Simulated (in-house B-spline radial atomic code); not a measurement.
Orbital energies and mean radii along the 116-electron series, configuration [Rn] 5f14 6d10 7s2 7p4. The effective charge is n√(-2ε), a non-relativistic measure. Computed with an all-electron radial atomic-structure program (B-spline basis): Dirac-Hartree-Fock, average of the configuration, finite nuclei.

For ions that NIST doesn't list, the configuration is carried over from the isoelectronic series.

```json
{"ion": "Lv", "Z": "116", "energy of 7p1/2 (Eh)": "-0.5392", "mean radius of 7p1/2 (bohr)": "2.3321", "energy of 7p3/2 (Eh)": "-0.24592", "mean radius of 7p3/2 (bohr)": "3.346", "energy of 6d5/2 (Eh)": "-1.1378", "mean radius of 6d5/2 (bohr)": "1.4456", "energy of 5f7/2 (Eh)": "-5.076", "mean radius of 5f7/2 (bohr)": "0.64935", "effective charge of 7p1/2": "7.2692"}
{"ion": "Ts+", "Z": "117", "energy of 7p1/2 (Eh)": "-0.92255", "mean radius of 7p1/2 (bohr)": "2.1452", "energy of 7p3/2 (Eh)": "-0.5465", "mean radius of 7p3/2 (bohr)": "2.8906", "energy of 6d5/2 (Eh)": "-1.6224", "mean radius of 6d5/2 (bohr)": "1.3843", "energy of 5f7/2 (Eh)": "-5.9136", "mean radius of 5f7/2 (bohr)": "0.63441", "effective charge of 7p1/2": "9.5084"}
{"ion": "Og2+", "Z": "118", "energy of 7p1/2 (Eh)": "-1.3626", "mean radius of 7p1/2 (bohr)": "1.9975", "energy of 7p3/2 (Eh)": "-0.89562", "mean radius of 7p3/2 (bohr)": "2.6117", "energy of 6d5/2 (Eh)": "-2.1694", "mean radius of 6d5/2 (bohr)": "1.3293", "energy of 5f7/2 (Eh)": "-6.8273", "mean radius of 5f7/2 (bohr)": "0.62026", "effective charge of 7p1/2": "11.556"}
```

Run times: 3 timed runs behind this took 2.4 to 2.6 s of wall time each, on one thread (processor not recorded).
